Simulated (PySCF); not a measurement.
Isomers of C7H5NS, mass 135.014 u with the commonest isotopes. Level of theory: PBE0-D3(BJ)/def2-SVP geometry optimisation, gas phase in PySCF. One conformer each, none proved a minimum here; rigid rotors.

**Question.** Order these by rotational constant B, smallest first.
A. `c1cc2ccsc2cn1`
B. `[S:1]=[C:2]=[N:3][c:4]1[cH:5][cH:6][cH:7][cH:8][cH:9]1` with C2–N3–C4–C5 180° (phenyl isothiocyanate)
C. `[N:1]#[C:2][S:3][c:4]1[cH:5][cH:6][cH:7][cH:8][cH:9]1` with C2–S3–C4–C5 -94°

**Answer.** B (602.0 MHz), C (857.1 MHz), A (1318 MHz).

**Question.** Order these by dipole moment, smallest first.
A. benzothiazole (`C1=CC=C2SC=NC2=C1`)
B. `C1=CC2=C(C=N1)SC=C2`
C. `[N:1]#[C:2][S:3][c:4]1[cH:5][cH:6][cH:7][cH:8][cH:9]1` with C2–S3–C4–C5 -94°
D. `[S:1]=[C:2]=[N:3][c:4]1[cH:5][cH:6][cH:7][cH:8][cH:9]1` with C2–N3–C4–C5 180° (phenyl isothiocyanate)

**Answer.** A (1.29 D), B (2.73 D), D (3.11 D), C (4.60 D).

**Question.** Order these by rotational constant C, largest first.
A. `c1cc2ccsc2cn1`
B. `[N:1]#[C:2][S:3][c:4]1[cH:5][cH:6][cH:7][cH:8][cH:9]1` with C2–S3–C4–C5 -94°
C. `[S:1]=[C:2]=[N:3][c:4]1[cH:5][cH:6][cH:7][cH:8][cH:9]1` with C2–N3–C4–C5 180° (phenyl isothiocyanate)

**Answer.** A (936.0 MHz), B (829.9 MHz), C (543.3 MHz).

```json
{"SMILES": "c1cc2ccsc2cn1", "point group": "Cs", "Ia (u·Å²)": "156.41", "Ib (u·Å²)": "383.55", "Ic (u·Å²)": "539.96", "κ": "-0.67", "μa (D)": "1.99", "μb (D)": "1.88", "μc (D)": "0.00"}
{"SMILES": "c1ccc2sncc2c1", "point group": "Cs", "Ia (u·Å²)": "154.00", "Ib (u·Å²)": "387.40", "Ic (u·Å²)": "541.40", "κ": "-0.68", "μa (D)": "2.75", "μb (D)": "0.08", "μc (D)": "0.00"}
{"SMILES": "c1ccc2scnc2c1", "point group": "Cs", "Ia (u·Å²)": "158.84", "Ib (u·Å²)": "376.86", "Ic (u·Å²)": "535.71", "κ": "-0.64", "μa (D)": "0.29", "μb (D)": "1.26", "μc (D)": "0.00"}
{"SMILES": "S=C=Nc1ccccc1", "point group": "Cs", "Ia (u·Å²)": "90.72", "Ib (u·Å²)": "839.54", "Ic (u·Å²)": "930.26", "κ": "-0.98", "μa (D)": "3.11", "μb (D)": "0.14", "μc (D)": "0.00"}
{"SMILES": "N#CSc1ccccc1", "point group": "near Cs", "Ia (u·Å²)": "160.42", "Ib (u·Å²)": "589.65", "Ic (u·Å²)": "608.94", "κ": "-0.98", "μa (D)": "4.26", "μb (D)": "0.35", "μc (D)": "1.71"}
```

Cost: 5 timed runs behind this (PBE0-D3(BJ)/def2-SVP geometry optimisation; inputs of 14 atoms) needed 34 s to 1.7 min of wall time each (median 56 s), on one thread of Arm Neoverse V1 (where recorded). Some hosts were shared, so the times are rough.
